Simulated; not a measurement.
Ionisation ladder of neptunium, from Np to Np21+. Each ion is in the ground configuration listed by NIST, and IE = E(next ion) - E(this ion). Calculated with a radial shooting solver on a logarithmic mesh with Libxc functionals: scalar-relativistic Kohn-Sham, BLYP, spin-polarised, spherical densities, finite nucleus; open shells are filled with parallel spins first (spin-orbit coupling, left out, can overturn this in heavy ions); Fermi nuclear charge, rms radius 5.7436 fm.

\begin{tabular}{lrrrrrrr}
species & configuration & IE, Delta-SCF (eV) & -e(HOMO) (eV) & HOMO & IE, NIST (eV) & kind & error (eV) \\ \hline
Np & [Rn] 5f4 6d1 7s2 & 6.232 & 2.417 & 6d up & 6.266 & exp. & -0.033 \\
Np+ & [Rn] 5f4 6d1 7s1 & 10.082 & 8.263 & 6d up & 11.5 & semi-emp. & -1.418 \\
Np2+ & [Rn] 5f5 & 21.280 & 15.021 & 5f up & 19.7 & semi-emp. & +1.580 \\
Np3+ & [Rn] 5f4 & 34.833 & 27.756 & 5f up & 33.8 & semi-emp. & +1.033 \\
Np4+ & [Rn] 5f3 & 49.760 & 42.042 & 5f up & 48 & theory & +1.760 \\
Np5+ & [Rn] 5f2 & 65.830 & 57.568 & 5f up & 65 & theory & +0.830 \\
Np6+ & [Rn] 5f1 & 93.955 & 74.155 & 5f up & 92 & theory & +1.955 \\
Np7+ & [Hg] 5f1 6p5 & 107.35 & 89.557 & 5f up & 107 & theory & +0.3 \\
Np8+ & [Hg] 5f1 6p4 & 121.00 & 105.43 & 5f up & 121 & theory & 0.0 \\
Np9+ & [Hg] 5f1 6p3 & 138.73 & 121.74 & 5f up & 136 & theory & +2.7 \\
Np10+ & [Hg] 5f1 6p2 & 148.06 & 138.15 & 5f up & 151 & theory & -2.9 \\
Np11+ & [Hg] 6p2 & 170.36 & 162.96 & 6p up & 179 & theory & -8.6 \\
Np12+ & [Hg] 6p1 & 185.42 & 178.00 & 6p up & 196 & theory & -10.6 \\
Np13+ & [Hg] & 238.01 & 229.57 & 6s & 233 & theory & +5.0 \\
Np14+ & [Xe] 4f14 5d10 6s1 & 256.98 & 248.33 & 6s up & 252 & theory & +5.0 \\
Np15+ & [Xe] 4f14 5d10 & 359.99 & 347.04 & 5d & 355 & theory & +5.0 \\
Np16+ & [Xe] 4f14 5d9 & 386.58 & 373.46 & 5d down & 382 & theory & +4.6 \\
Np17+ & [Xe] 4f14 5d8 & 413.52 & 400.25 & 5d down & 408 & theory & +5.5 \\
Np18+ & [Xe] 4f14 5d7 & 440.79 & 427.38 & 5d down & 438 & theory & +2.8 \\
Np19+ & [Xe] 4f14 5d6 & 468.39 & 454.83 & 5d down & 466 & theory & +2.4 \\
Np20+ & [Xe] 4f14 5d5 & 503.84 & 489.78 & 5d up & 495 & theory & +8.8 \\
Np21+ & [Xe] 4f14 5d4 & 532.79 & 518.59 & 5d up & 535 & theory & -2.2 \\
\end{tabular}

Reference values: NIST Atomic Spectra Database (exp. = measured, semi-emp. = semi-empirical, theory = theoretical value adopted there). The ionisation energy per charge of the ion left behind rises most, in proportion, at Np2+ ([Rn] 5f5), from 5.041 to 7.093 eV. Against the entries that are not theoretical the mean signed error is -0.4 % and the largest -12.3 %. Open shells are spherical and high-spin; term and fine-structure splittings are not resolved. Spin-orbit splitting is averaged out at the scalar-relativistic level.

Time and hardware: 23 timed runs behind this needed 0.29 to 0.41 s of wall time each (median 0.34 s), on one thread (processor not recorded).
